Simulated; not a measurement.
Isolated molecules relaxed with PBE0-D4/def2-TZVP; ΔE leaves out vibrations. CCSD(T)/CBS is the MP2 limit (def2-TZVPP, def2-QZVPP) plus CCSD(T) − MP2 in def2-TZVPP, frozen cores. Functionals use def2-TZVPP. B3LYP here is the variant with VWN-RPA as its local correlation; programs differ in this. Each species was taken in one conformer, which may not be the lowest.

`N=C(N)[SiH3]` + `C[CH2][Al]([OH])[F]` → `C[CH2][Al]([F])[SiH3]` + `N=C(N)O`  (formal exchange of groups at the Si–C bond)

`N=C(N)[SiH3]`:

```xyz
10

N     1.638   -0.423    0.112
C     0.366   -0.340    0.074
N    -0.532   -1.362    0.218
Si   -0.294    1.394   -0.326
H     1.966   -1.374    0.302
H    -0.210   -2.262    0.538
H    -1.501   -1.153    0.377
H    -0.021    1.708   -1.749
H    -1.770    1.428   -0.106
H     0.358    2.384    0.560
```

`C[CH2][Al]([OH])[F]`:

Cartesian coordinates in Å:
```
C -1.319 -0.632 0.462
C -0.413 0.594 0.582
Al 1.225 0.533 -0.457
O 1.587 -0.802 -1.427
F 2.299 1.791 -0.412
H -0.810 -1.544 0.784
H -2.221 -0.528 1.072
H -1.637 -0.800 -0.569
H -0.134 0.766 1.629
H -0.955 1.502 0.291
H 2.378 -0.880 -1.957
```

`C[CH2][Al]([F])[SiH3]`:

Cartesian coordinates in Å:
```
C 1.205 0.126 -1.404
C -0.316 0.231 -1.517
Al -1.275 0.068 0.174
F -2.929 0.170 0.145
Si -0.236 -0.311 2.366
H 1.516 -0.831 -0.976
H 1.620 0.908 -0.761
H 1.696 0.217 -2.377
H -0.706 -0.536 -2.199
H -0.604 1.184 -1.979
H 1.033 0.461 2.499
H -1.123 0.064 3.501
H 0.119 -1.752 2.526
```

`N=C(N)O`:

Z-matrix (Å, degrees):
```
C
N 1 1.363
O 1 1.359 2 109.6
N 1 1.268 2 122.3 3 178.4
H 2 1.004 1 117.1 3 24.2
H 2 1.004 1 114.8 3 167.0
H 3 0.961 1 108.5 2 -180.0
H 4 1.014 1 112.8 2 -175.5
```

```csv
level,ΔE (kJ/mol),difference from CCSD(T)/CBS
PBE-D4,116.0,-26.7
r2SCAN-D4,128.4,-14.3
ωB97X-V,127.0,-15.7
B2PLYP,142.4,-0.3
B3LYP,135.2,-7.5
HF/def2-TZVPP,131.1,-11.6
SCS-MP2/def2-TZVPP,150.0,7.3
CCSD/def2-TZVPP,137.8,-4.9
SCS-MP2/def2-QZVPP,153.4,10.7
HF/CBS(def2),133.4,-9.3
CCSD(T)/CBS,142.7,0
```

Largest T1 diagnostic among the species: 0.014.

In def2-TZVPP, CCSD(T) changes the Hartree–Fock value by +7.0 kJ/mol (the triples alone add +0.3 kJ/mol) and MP2 changes it by +20.2 kJ/mol.

CCSD(T)/CBS has its own doubt, a few kJ/mol and more with outer-core shells, so smaller differences from it don't rank the levels.

Wall-clock times of runs on species here (8 to 13 atoms): PBE-D4/def2-TZVPP single point (4 runs), 1.9 to 5.5 s each; PBE0-D4/def2-TZVPP single point (4 runs), 2 to 6 s each; wB97X-V/def2-TZVPP single point (4 runs), 6 to 16 s each; MP2/def2-QZVPP single point (4 runs), 15 to 41 s each; PBE0-D4/def2-TZVP vibrational analysis (3 runs), 64 s to 4.4 min each; CCSD(T)/def2-TZVPP single point (4 runs), 50 s to 4.1 min each. They ran on 2 to 4 threads of various Arm Neoverse processors. The hosts were shared with other jobs. The program was a development build.
